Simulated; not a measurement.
Values are calculated unless marked as measured or tabulated.
Species: the antimony ion Sb30+. Configuration: [Ar] 3d3.

Level of theory: Dirac Kohn-Sham, Wu-Cohen GGA, spin-unpolarised, spherical densities, finite nucleus; open shells fill j = l - 1/2 first; Fermi nuclear charge, rms radius 4.6802 fm (a radial shooting solver on a logarithmic mesh with Libxc functionals).

Energy parts (hartree):
total: -5869.29505
kinetic: 6226.66800
electron-nucleus: -13124.01392
Hartree: 1150.47872
exchange-correlation: -122.42784

Orbitals (lengths in bohr, moments of r in powers of bohr; r(max) is where P^2 peaks):
orbital  occ.  eigenvalue (hartree)      <r^4>     <r^2>   r(max)
1s1/2       2             -1164.120  3.127e-06  0.001094  0.01835
2s1/2       2             -219.6547  0.0005196   0.01742   0.1036
2p1/2       2             -209.1527  0.0003323   0.01291  0.07962
2p3/2       4             -199.7955  0.0003914   0.01416  0.08419
3s1/2       2             -76.48770    0.01732    0.1082   0.2878
3p1/2       2             -72.45801    0.01567    0.1009   0.2725
3p3/2       4             -70.38162    0.01749    0.1069   0.2814
3d3/2       3             -63.92071    0.01196   0.08381   0.2237
3d5/2       0             -63.45145    0.01237   0.08540   0.2261
4s1/2       0             -37.92974     0.2299    0.4088   0.6006
4p1/2       0             -36.26202     0.2312    0.4069   0.5965
4p3/2       0             -35.54588     0.2501    0.4236   0.6101
4d3/2       0             -32.98294     0.2335    0.4020   0.5853
4d5/2       0             -32.81928     0.2386    0.4066   0.5890
4f5/2       0             -30.34032     0.1633    0.3290   0.4762
4f7/2       0             -30.29103     0.1648    0.3307   0.4776

The highest occupied level is 3d3/2 at -1739.4 eV. Summed over all electrons, <r^2> = 1.217 bohr^2, which gives a Langevin (diamagnetic) susceptibility term of -0.964 x 10^-6 cm^3/mol. The density falls to 0.001 e/bohr^3 at r = 0.91 bohr. The electron density at the nucleus is 2.089e+05 e/bohr^3.

Time and hardware: the calculation behind this took 0.08 s of wall time on one thread of Arm Neoverse V2. The host was shared with other jobs, which can slow a run.
